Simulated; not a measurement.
Isolated molecules relaxed with PBE0-D4/def2-TZVP; ΔE leaves out vibrations. CBS: MP2 limit from def2 TZ/QZ plus the TZ coupled-cluster correction, frozen cores. Functionals use def2-TZVPP. B3LYP here is the variant with VWN-RPA as its local correlation; programs differ in this. Scalar relativity is left out up to krypton. One conformer a species, not always the lowest.

`CC[CH2][ZnH]` + `OCF` → `CCCOCF` + `[ZnH2]`  (substitution at a C–Zn bond)

Task: Is it downhill or uphill in electronic energy at CCSD(T)/CBS, and by how much? (Estimate.)

Result: Computed: Uphill: ΔE = +0.50 eV.

Task: What do these levels give: r2SCAN-D4, B3LYP, HF/def2-TZVPP, SCS-MP2/def2-TZVPP, CCSD(T)/def2-TZVPP, HF/def2-QZVPP? (Estimate.)

Result: The calculation gave: r2SCAN-D4 0.43, B3LYP 0.41, HF/def2-TZVPP 0.24, SCS-MP2/def2-TZVPP 0.48, CCSD(T)/def2-TZVPP 0.45, HF/def2-QZVPP 0.24 eV.

Largest T1 diagnostic among the species: 0.016.

In def2-TZVPP, CCSD(T) changes the Hartree–Fock value by +0.21 eV (the triples alone add +0.02 eV) and MP2 by +0.32 eV.

Wall-clock times of runs on species here: PBE0-D4/def2-TZVP vibrational analysis (2 runs), 9 to 24 s each. They ran on 2 threads (processor not recorded). Development build of the program.
